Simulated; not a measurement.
`CB(C)Cl` + `O[SiH3]` → `CB(Cl)O[SiH3]` + CH₄ at 298.15 K and 1 bar (ligand exchange at a B–C bond).

Computed with an electronic-structure code on PBE0-D4/def2-TZVP structures; ΔE is electronic, products minus reactants. CCSD(T)/CBS adds triple-zeta CCSD(T) − MP2 to the extrapolated MP2 energy (def2 sets, frozen cores). This one scheme is used for every species. Each species was taken in one conformer, which may not be the lowest.

```csv
species,CCSD(T)/CBS energy (Eh),H − E (kJ/mol),S (J/(mol·K))
`CB(C)Cl`,-564.35192,223.5,320.2
`O[SiH3]`,-366.69042,113.6,257.8
`CB(Cl)O[SiH3]`,-890.63314,212.4,365.4
CH₄,-40.46206,127.4,186.2
```

H − E and S are ideal-gas, rigid-rotor, harmonic terms from PBE0-D4/def2-TZVP, for one conformer and one mirror image of each species. 1 Eh = 2625.50 kJ/mol, R = 8.31446 J/(mol·K).

**Question.** By hand: ΔE, ΔH, ΔS and ΔG.

**Answer.** ΔE = (-890.63314) + (-40.46206) − (-564.35192) − (-366.69042) = -0.05286 Eh = -138.8 kJ/mol. Δ(H − E) = 212.4 + 127.4 − 223.5 − 113.6 = 2.7, so ΔH = -136.1 kJ/mol. ΔS = 365.4 + 186.2 − 320.2 − 257.8 = -26.4 J/(mol·K). ΔG = -136.1 − 298.15 × (-26.4)/1000 = -128.2 kJ/mol.

**Question.** By hand: the equilibrium constant, and the temperature at which ΔG would vanish if ΔH and ΔS stayed fixed.

**Answer.** log₁₀ K = −ΔG/(RT ln 10) = 22.5. ΔG = 0 at ΔH/ΔS = 5155 K, far beyond where these terms or the molecules hold.

ΔH outweighs TΔS. A doubt of 5 kJ/mol in ΔE shifts log₁₀ K by 0.9 here. Other conformers and mirror images would add mixing entropy, several J/(mol·K) or more a flexible species. Modes under 60 cm⁻¹, often nearly free rotors, make the harmonic entropy too high. These are equilibria of isolated gas molecules and say nothing of rates. Largest T1 diagnostic: 0.012 (customary marks: 0.02 for closed shells, 0.045 for open ones).

Wall-clock times of runs on species here (5 to 11 atoms): PBE0-D4/def2-TZVP relaxation (4 runs), 0.85 to 58 s each; PBE0-D4/def2-TZVP vibrational analysis (4 runs), 1.7 s to 2.5 min each. They ran on 2 to 4 threads of Arm Neoverse V1 (where recorded). Some hosts were shared, and the program was a development build.
